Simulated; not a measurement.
Results of a calculation; reference values are marked as such.
Species: Kr II. Configuration: [Ar] 3d9.75 4s2 4p5 5s0.25 (fractional occupations, a model configuration). Code: a radial shooting solver on a logarithmic mesh with Libxc functionals. Model: scalar-relativistic Kohn-Sham, SCAN, spin-unpolarised, spherical densities, finite nucleus; meta-GGA in the generalised Kohn-Sham scheme; Fermi nuclear charge, rms radius 4.1884 fm.

Unscreened Slater integrals over Kohn-Sham orbitals (eV).

integral,value
"F0(5s,5s)",5.2330
"F0(5s,4p)",6.5954
"G1(5s,4p)",0.47762
"F0(5s,4s)",6.6904
"G0(5s,4s)",0.27589
"F0(5s,3d)",7.0592
"G2(5s,3d)",0.14016
"F0(4p,4p)",13.796
"F2(4p,4p)",7.2234
"F0(4p,4s)",14.806
"G1(4p,4s)",9.8832
"F0(4p,3d)",17.989
"F2(4p,3d)",3.7359
"G1(4p,3d)",1.2218
"G3(4p,3d)",1.1362
"F0(4s,4s)",16.105
"F0(4s,3d)",20.565
"G2(4s,3d)",1.7016
"F0(3d,3d)",45.229
"F2(3d,3d)",21.802
"F4(3d,3d)",13.748

Derived for the open shells (J is the average intra-shell exchange parameter used in DFT+U). 3d: Racah B = F2/49 - 5 F4/441 = 0.2891 eV, C = 35 F4/441 = 1.091 eV, C/B = 3.77, F4/F2 = 0.631, J = (F2 + F4)/14 = 2.539 eV. 4p: J = F2/5 = 1.445 eV.

The calculation behind this needed 0.49 s of wall time on one thread (processor not recorded).
